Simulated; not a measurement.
cis-Cr(acnac)2 (C10H16CrN2O2). The state is a quintet with charge 0. Geometry PBE-D4/def2-SVP, basis def2-TZVP.

| run | HOMO (eV) | LUMO (eV) |
| --- | --- | --- |
| A | -3.47 | -2.36 |
| B | -3.76 | -2.04 |
| C | -5.02 | -1.29 |
| D | -4.73 | -1.55 |

B3LYP takes the VWN-RPA correlation. Single mean-field runs in def2-TZVP are fitted with def2-universal-jkfit. Another isomer (quintet) lies 0.13 eV lower at PBE0-D4/def2-TZVP; other spin states weren't run for this one.

HOMO and LUMO are taken over both spins.

Q: The runs used B3LYP, PBE, PBE0, r2SCAN. Estimate which is which.

A: A PBE (0 % exact exchange); B r2SCAN (0 % exact exchange); C PBE0 (25 % exact exchange); D B3LYP (20 % exact exchange). Exact exchange lowers occupied and raises empty levels; among semilocal functionals meta-GGAs tend to open the gap a little, and such runs are hard to tell apart. The gap grows from 1.11 eV (PBE) to 3.72 eV (PBE0).

Timing: 4 timed runs behind this (inputs of 31 atoms) took 3.6 to 7.5 s of wall time each, on one NVIDIA H100 GPU, with 2 threads of AMD EPYC 7R13. The hosts and some GPUs were shared, so the times are rough. The program was a development build.
